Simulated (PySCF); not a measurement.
Computed NMR parameters against published values

Molfile (atoms numbered from 1):
```
C4H9NO2
     RDKit          3D

 16 15  0  0  0  0  0  0  0  0999 V2000
   -0.9363   -0.9664   -0.6578 C   0  0  0  0  0  0  0  0  0  0  0  0
   -0.0209    0.0294    0.0384 C   0  0  0  0  0  0  0  0  0  0  0  0
    0.7910    0.8325   -0.9645 C   0  0  0  0  0  0  0  0  0  0  0  0
    0.8630   -0.6442    1.0649 C   0  0  0  0  0  0  0  0  0  0  0  0
   -0.9499    1.0232    0.7488 N   0  0  0  0  0  0  0  0  0  0  0  0
   -0.9348    1.0633    1.9563 O   0  0  0  0  0  0  0  0  0  0  0  0
   -1.6572    1.7033    0.0407 O   0  0  0  0  0  0  0  0  0  0  0  0
   -0.3249   -1.6923   -1.1966 H   0  0  0  0  0  0  0  0  0  0  0  0
   -1.5498   -1.5072    0.0656 H   0  0  0  0  0  0  0  0  0  0  0  0
   -1.5887   -0.4603   -1.3690 H   0  0  0  0  0  0  0  0  0  0  0  0
    0.1414    1.3262   -1.6857 H   0  0  0  0  0  0  0  0  0  0  0  0
    1.3988    1.5880   -0.4623 H   0  0  0  0  0  0  0  0  0  0  0  0
    1.4611    0.1559   -1.4976 H   0  0  0  0  0  0  0  0  0  0  0  0
    1.5318   -1.3327    0.5444 H   0  0  0  0  0  0  0  0  0  0  0  0
    0.2771   -1.2091    1.7891 H   0  0  0  0  0  0  0  0  0  0  0  0
    1.4684    0.0818    1.6078 H   0  0  0  0  0  0  0  0  0  0  0  0
  1  2  1  0
  2  3  1  0
  2  4  1  0
  2  5  1  0
  5  6  2  0
  5  7  1  0
  1  8  1  0
  1  9  1  0
  1 10  1  0
  3 11  1  0
  3 12  1  0
  3 13  1  0
  4 14  1  0
  4 15  1  0
  4 16  1  0
M  CHG  2   5   1   7  -1
M  END
```

What is known from experiment: δ 13C C2 85.2; C1/C3/C4 26.9; δ 1H H8/H9/H10/H11/H12/H13/H14/H15/H16 1.59 ppm (measured; solution, not stated per compound (mostly CDCl3 or CCl4); Pretsch, Buehlmann, Badertscher, Structure Determination of Organic Compounds, 4th ed. (2009)).

In vacuum, averaged over atoms made equivalent by symmetry, fast rotation or ring inversion, one conformer, relativity neglected. Structure optimised with PBE0-D3(BJ)/def2-TZVP; B97-2/pcSseg-2 with gauge-including orbitals; PySCF.

(1) Set the calculated values beside the experiment.

(2) How far are the unscaled 13C shifts from the references?

Answers

(1) 
Reference values: measured (solution, not stated per compound (mostly CDCl3 or CCl4); Pretsch, Buehlmann, Badertscher, Structure Determination of Organic Compounds, 4th ed. (2009)).
```tsv
atoms	quantity	reference	computed	computed, scaled
C2	δ 13C	85.2	87.7	82.5
C1/C3/C4	δ 13C	26.9	30.1	27.0
H8/H9/H10/H11/H12/H13/H14/H15/H16	δ 1H	1.59	1.50	1.56
```

Computed shifts are σ(ref) − σ with the named reference compound (TMS for H and C) calculated as an isolated molecule at the same level. The measured values may be among those fitted. Empirical linear scaling, fitted to shifts measured mostly in CDCl3 for H and C (δ vs TMS): 13C (scatter 2.0 ppm rms, 2.1 ppm with the 1 outlier that the fit left out); 1H (scatter 0.14 ppm rms, 0.16 ppm with the 4 outliers that the fit left out). A few per cent of atoms miss by over 2 rms, more outside the fitted compound classes.

(2) Mean signed difference +2.85 ppm, mean absolute 2.85 ppm over 2 comparisons; the largest is +3.2 ppm at C1/C3/C4 (methyl carbon).

Time and hardware: the B97-2/pcSseg-2 NMR shielding run behind this (16 atoms in its input) needed 70 s of wall time on one thread of Arm Neoverse V1, with a peak memory of 1.6 GiB. The host was shared with other jobs.
